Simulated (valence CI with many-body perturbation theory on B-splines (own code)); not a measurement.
Results of a calculation; reference values are marked as such.
Sm⁴⁰⁺: what the settings do

Level of theory: valence CI with perturbative core correlation (CI+MBPT): four valence electrons over a frozen Dirac-Fock core [Ar], a basis of 6 s, 6 p, 5 d, 5 f, 1 g functions for each j, with the one-electron correlation potential Σ1 (screened to all orders), the two-electron term Σ2, the three-electron term Σ3, Breit, model QED; selected single and double excitations, second order for the rest, scaled by the run's own slope (own B-spline code, finite nucleus).

The last digits are not significant, and no measured levels were compared; by estimate large intervals hold to a few tenths of a per cent, small ones and those within an open d or f shell to about a per cent. Only levels of the ground parity were solved; by the run's estimate the other parity begins above the list, which can be wrong where configurations are misplaced.

The reference run has the lowest level (3d3/2^4) J=0 and an ionisation energy of 3029.09 eV. Its largest variational space holds 8174 state functions.

Levels are named by their leading jj configuration (3d3/2^4 stands for four electrons in 3d with j = 3/2), which in mixed levels can hold well under half, so a name can repeat and another be missing. Letters in brackets count levels of one name in rising energy.

Changed runs:
A. orbitals per symmetry with explicit Σ2 and valence Breit (the others get mean screening factors) 5 → 1
B. orbitals per symmetry with explicit Σ2 and valence Breit (the others get mean screening factors) 5 → 2
C. scale of Σ1 1 → 0; scale of Σ2 1 → 0; three-electron term on → off
D. Davidson iteration limit 60 → 3 (bad on purpose)

Excitation energies of the reference run in cm⁻¹, and shifts in cm⁻¹:

```tsv
Level	Reference	A	B	C	D
(3d3/2^3 3d5/2) J=1	193647	-68	-101	-5449	0
(3d3/2^3 3d5/2) J=4	273529	+118	+167	-4082	0
(3d3/2^3 3d5/2) J=2	273880	-62	-64	-4552	0
(3d3/2^3 3d5/2) J=3	300635	+24	+44	-3496	0
(3d3/2^2 3d5/2^2) J=0	446162	+92	+12	-6029	0
(3d3/2^2 3d5/2^2) J=4 [a]	463953	+88	+81	-9300	0
(3d3/2^2 3d5/2^2) J=2 [a]	465075	+120	+78	-6239	0
(3d3/2^2 3d5/2^2) J=3 [a]	478585	+68	+55	-7017	0
(3d3/2^2 3d5/2^2) J=5	506229	+201	+253	-8946	0
(3d3/2^2 3d5/2^2) J=6	525647	+279	+373	-9890	0
(3d3/2^2 3d5/2^2) J=1	527123	+92	+53	-4763	0
(3d3/2^2 3d5/2^2) J=4 [b]	556637	+202	+251	-4674	0
Ionisation energy (eV)	3029.09	+0.19	+0.09	-10.99	0
```

Run D: The Davidson iterations stopped at their limit.

Timing: 5 timed runs behind this (1 unconverged or failed) lasted 8.6 to 13 s of wall time each (median 13 s), on one thread of Intel Xeon 6975P-C (Granite Rapids). The hosts were shared with other jobs, which can slow a run.
